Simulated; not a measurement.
Isolated molecules relaxed with PBE0-D4/def2-TZVP; ΔE leaves out vibrations. CCSD(T)/CBS adds triple-zeta CCSD(T) − MP2 to the extrapolated MP2 energy (def2 sets, frozen cores). Functionals use def2-TZVPP. B3LYP here is the variant with VWN-RPA as its local correlation; programs differ in this. One conformer a species, not always the lowest.

Reaction (ligand exchange at a B–C bond): `BC(F)[SiH3]` + `OB[SiH3]` → `BOB[SiH3]` + `FC[SiH3]`

`BC(F)[SiH3]`:

Z-matrix (Å, degrees):
```
C
F 1 1.391
Si 1 1.941 2 108.7
B 1 1.519 2 117.4 3 112.3
H 1 1.096 2 109.0 3 -112.3
H 3 1.486 1 111.3 2 86.0
H 3 1.482 1 106.4 2 -33.3
H 3 1.483 1 108.8 2 -153.2
H 4 1.198 1 117.2 2 175.3
H 4 1.193 1 121.6 2 -11.3
```

`OB[SiH3]`:

Z-matrix (Å, degrees):
```
Si
B 1 2.027
H 1 1.492 2 109.6
H 1 1.488 2 113.7 3 -121.5
H 1 1.492 2 109.6 3 117.0
O 2 1.350 1 119.4 3 121.3
H 2 1.206 1 121.4 3 -58.6
H 6 0.962 2 113.7 1 -180.0
```

`BOB[SiH3]`:

Z-matrix (Å, degrees):
```
Si
B 1 2.028
H 1 1.491 2 109.1
H 1 1.491 2 109.1 3 -116.7
H 1 1.487 2 113.8 3 121.6
O 2 1.368 1 120.4 3 -121.4
H 2 1.204 1 121.5 3 58.6
B 6 1.368 2 124.7 1 -179.9
H 8 1.199 6 119.5 2 -0.2
H 8 1.195 6 117.3 2 179.9
```

`FC[SiH3]`:

Cartesian coordinates in Å:
```
F -0.775 1.391 -1.100
C 0.306 0.806 -0.450
Si -0.237 -0.773 0.446
H 0.719 1.537 0.253
H 1.078 0.591 -1.197
H 0.959 -1.349 1.118
H -0.779 -1.751 -0.530
H -1.272 -0.451 1.461
```

(1) Is it downhill or uphill in electronic energy at CCSD(T)/CBS, and by how much? (Estimate.)

(2) What do these levels give: B97M-V, B3LYP-D4, BLYP, MP2/def2-SVP, CCSD/def2-TZVPP, CCSD/CBS(def2)? (An estimate is asked.)

(3) What do rigid-rotor, harmonic-oscillator terms from PBE0-D4/def2-TZVP frequencies (298.15 K, 1 bar) make of the CCSD(T)/CBS value? (Estimate.)

Largest T1 diagnostic among the species: 0.014.

## Answers

(1) Computed: Downhill: ΔE = -0.93 eV.

(2) The calculation gave: B97M-V -0.85, B3LYP-D4 -0.92, BLYP -0.90, MP2/def2-SVP -1.02, CCSD/def2-TZVPP -0.98, CCSD/CBS(def2) -0.97 eV.

(3) Computed: ΔZPE = +0.01 eV, ΔH = -0.92 eV, ΔS = 7 J/(mol·K), ΔG = -0.94 eV.

From BLYP to BHLYP (50 % exact exchange), in def2-TZVPP and without D4, ΔE moves by −0.14 eV. At CCSD(T), def2-SVP lies −0.07 eV from the extrapolated value and def2-TZVPP −0.00 eV.

Wall times of runs on species here (8 to 10 atoms): CCSD(T)/def2-SVP single point (4 runs), 1.1 to 3.7 s each; PBE0-D4/def2-TZVPP single point (4 runs), 1.7 to 3.3 s each; B3LYP-D4/def2-TZVPP single point (4 runs), 2.2 to 5.5 s each; PBE0-D4/def2-TZVP relaxation (4 runs), 13 to 62 s each; CCSD(T)/def2-TZVPP single point (4 runs), 23 to 94 s each; PBE0-D4/def2-TZVP vibrational analysis (4 runs), 55 s to 2.2 min each. They ran on 2 threads of Arm Neoverse V1 or Arm Neoverse V2. The hosts were shared with other jobs. The program was a development build.
